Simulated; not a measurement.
Reactions of C2H6OSe (`CC(O)[SeH]`).

Gas-phase electronic energies from the program, PBE0-D4/def2-TZVP geometries. CBS: MP2 limit from def2 TZ/QZ plus the TZ coupled-cluster correction, frozen cores. This one scheme is used for every species. DFT in def2-TZVPP. def2 core potentials past Kr. For Ge, In, Se, Sn, Te outer-core shells are correlated without core-valence functions, which leaves a few kJ/mol of doubt a bond. Scalar relativity is left out up to krypton. One conformer a species, not always the lowest.

| reaction | ωB97X-V (kJ/mol) | r2SCAN-D4 (kJ/mol) | CCSD(T)/CBS(def2) (kJ/mol) |
| --- | --- | --- | --- |
| `CC(O)[SeH]` + H–F → `CC(O)F` + H₂Se | -29 | -28 | -9 |
| `CC(O)[SeH]` + `[InH3]` → `[SeH][InH2]` + `CCO` | -164 | -171 | -172 |
| `CC(O)[SeH]` + `C[O][GeH]([OH])[Cl]` → `C[O][GeH]([Cl])[O]C` + `OC[SeH]` | 55 | 55 | 61 |
| `CC(O)[SeH]` + `Cl[SiH](Cl)Cl` → `Cl[Si](Cl)(Cl)[SeH]` + `CCO` | -99 | -104 | -101 |
| `CC(O)[SeH]` + `OC(F)[TeH]` → `COC(F)[TeH]` + `OC[SeH]` | 49 | 52 | 55 |
| `CC(O)[SeH]` + BH₃ → `BC(C)[SeH]` + H₂O | -83 | -89 | -93 |
| `CC(O)[SeH]` + PH₃ → `P[SeH]` + `CCO` | -58 | -61 | -58 |
| `CC(O)[SeH]` + `O=CO[SiH3]` → `O=C([SeH])O[SiH3]` + `CCO` | -21 | -29 | -17 |
| `CC(O)[SeH]` + `CO[SiH2]F` → `F[SiH2]OC[SeH]` + `CCO` | -4 | -6 | -3 |
| `CC(O)[SeH]` + `[OH][SnH3]` → `[OH][SnH2][SeH]` + `CCO` | -128 | -133 | -135 |

Largest T1 diagnostic: 0.016, for `O=CO[SiH3]`.

Wall-clock times of runs on species here (2 to 13 atoms): PBE0-D4/def2-TZVPP single point (25 runs), 0.15 to 10 s each on 2 to 4 threads, plus one NVIDIA H100 GPU for one of the runs; PBE0-D4/def2-TZVP vibrational analysis (21 runs), 0.8 s to 3.9 min each on 2 to 4 threads. They ran on various AMD EPYC, Arm Neoverse and Intel Xeon processors (where recorded). Some hosts and some GPUs were shared, so the times are rough. The program was a development build.
